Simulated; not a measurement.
Reactions of `B[SiH2][SiH2]CF`.

Gas-phase electronic energies from the program, PBE0-D4/def2-TZVP geometries. CCSD(T)/CBS is the MP2 limit (def2-TZVPP, def2-QZVPP) plus CCSD(T) − MP2 in def2-TZVPP, frozen cores. This one scheme is used for every species. Functionals use def2-TZVPP. Each species was taken in one conformer, which may not be the lowest. Close contacts that the SMILES don't draw, and that count in the energies: F···B 1.84 Å in `B[SiH2][SiH2]CF`.

```
                                                                 reaction  ωB97X-V (kJ/mol)  ωB97M-V (kJ/mol)  CCSD(T)/CBS(def2) (kJ/mol)
                    `B[SiH2][SiH2]CF` + `NBO` → `B[SiH2]BO` + `N[SiH2]CF`               108               113                         106
                    `B[SiH2][SiH2]CF` + `CBN` → `BCBN` + `FC[SiH2][SiH3]`               -19               -18                         -19
`B[SiH2][SiH2]CF` + `C[S][AlH][F]` → `FC[SiH2][SiH2]F` + `[BH2][AlH][S]C`                93               101                          96
     `B[SiH2][SiH2]CF` + `F[SiH](F)F` → `B[Si](F)(F)F` + `FC[SiH2][SiH3]`                21                29                          25
                `B[SiH2][SiH2]CF` + `C=CCO` → `C=CCOCF` + `B[SiH2][SiH3]`                18                28                          24
        `B[SiH2][SiH2]CF` + `NC[SiH2]F` → `B[SiH2]CN` + `FC[SiH2][SiH2]F`                39                47                          41
        `B[SiH2][SiH2]CF` + `CC(C)(C)O` → `BC(C)(C)C` + `O[SiH2][SiH2]CF`              -122              -124                        -129
```

Largest T1 diagnostic: 0.016, for `B[SiH2]BO`.

Wall-clock times of runs on species here (5 to 16 atoms): PBE0-D4/def2-TZVPP single point (20 runs), 1.4 to 6 s each; B97M-V/def2-TZVPP single point (16 runs), 3.8 to 17 s each; MP2/def2-QZVPP single point (18 runs), 6.5 to 50 s each; PBE0-D4/def2-TZVP vibrational analysis (15 runs), 37 s to 4.4 min each. They ran on 2 to 4 threads of various Arm Neoverse and Intel Xeon processors (where recorded). Some hosts were shared, so the times are rough. The program was a development build.
